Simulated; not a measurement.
Gas-phase electronic energies from the program, PBE0-D4/def2-TZVP geometries. CCSD(T)/CBS adds triple-zeta CCSD(T) − MP2 to the extrapolated MP2 energy (def2 sets, frozen cores). This one scheme is used for every species. Functionals use def2-TZVPP. B3LYP here is the variant with VWN-RPA as its local correlation; programs differ in this. Elements past krypton have def2 core potentials. For Sn outer-core shells are correlated without core-valence functions, which leaves a few kJ/mol of doubt a bond. Each species was taken in one conformer, which may not be the lowest.

Reaction (ligand exchange at the Si–C bond): `N[SiH2]C=S` + `[OH][SnH3]` → `N[SiH2][O][SnH3]` + `C=S`

`N[SiH2]C=S`:

```xyz
9

N    -0.349    1.402   -0.330
Si   -0.464   -0.046    0.553
C     0.659   -1.293   -0.301
S     1.634   -0.923   -1.530
H     0.385    1.470   -1.019
H    -0.661    2.295    0.008
H    -0.016    0.033    1.976
H    -1.841   -0.615    0.577
H     0.653   -2.324    0.065
```

`[OH][SnH3]`:

```xyz
6

O     0.534    0.333   -1.363
Sn    0.002   -0.073    0.489
H    -0.188    0.256   -1.990
H    -0.580   -1.679    0.546
H    -1.215    1.031    0.959
H     1.447    0.132    1.359
```

`N[SiH2][O][SnH3]`:

Cartesian coordinates in Å:
```
N -0.820 -0.926 1.099
Si -1.338 0.376 0.098
O -0.065 1.128 -0.582
Sn 1.728 0.350 -0.832
H -0.559 -0.788 2.062
H -1.167 -1.857 0.943
H -2.213 -0.248 -0.932
H -2.086 1.403 0.871
H 1.553 -1.176 -1.573
H 2.474 0.258 0.697
H 2.493 1.480 -1.852
```

`C=S`:

Z-matrix (Å, degrees):
```
C
S 1 1.599
H 1 1.090 2 122.2
H 1 1.090 2 122.2 3 -180.0
```

(1) Is it downhill or uphill in electronic energy at CCSD(T)/CBS, and by how much? (Estimate.)

(2) What do these levels give: r2SCAN-D4, B3LYP-D4, ωB97M-V, SCS-MP2/def2-TZVPP, HF/def2-QZVPP, HF/CBS(def2)? (Estimate.)

Largest T1 diagnostic among the species: 0.016.

Answers

(1) Computed: Downhill: ΔE = -30.2 kcal/mol.

(2) The program gave: r2SCAN-D4 -28.7, B3LYP-D4 -29.3, ωB97M-V -29.8, SCS-MP2/def2-TZVPP -31.3, HF/def2-QZVPP -34.3, HF/CBS(def2) -34.4 kcal/mol.

From PBE to PBE0 (25 % exact exchange), in def2-TZVPP and without D4, ΔE moves by −1.8 kcal/mol. In def2-TZVPP, CCSD(T) changes the Hartree–Fock value by +3.4 kcal/mol (the triples alone add +0.6 kcal/mol) and MP2 changes it by +3.5 kcal/mol.

Wall-clock times of runs on species here (4 to 11 atoms): PBE0-D4/def2-TZVPP single point (4 runs), 0.6 to 3.9 s each; B97M-V/def2-TZVPP single point (3 runs), 2.3 to 11 s each; wB97M-V/def2-TZVPP single point (4 runs), 2.6 to 15 s each; PBE0-D4/def2-TZVP vibrational analysis (3 runs), 12 s to 2.4 min each; PBE0-D4/def2-TZVP relaxation (4 runs), 3.9 s to 2.5 min each; CCSD(T)/def2-QZVPP single point (2 runs), 19 s to 1.9 min each. They ran on 2 to 4 threads of Arm Neoverse V1 or Arm Neoverse V2. The hosts were shared, and the program was a development build.
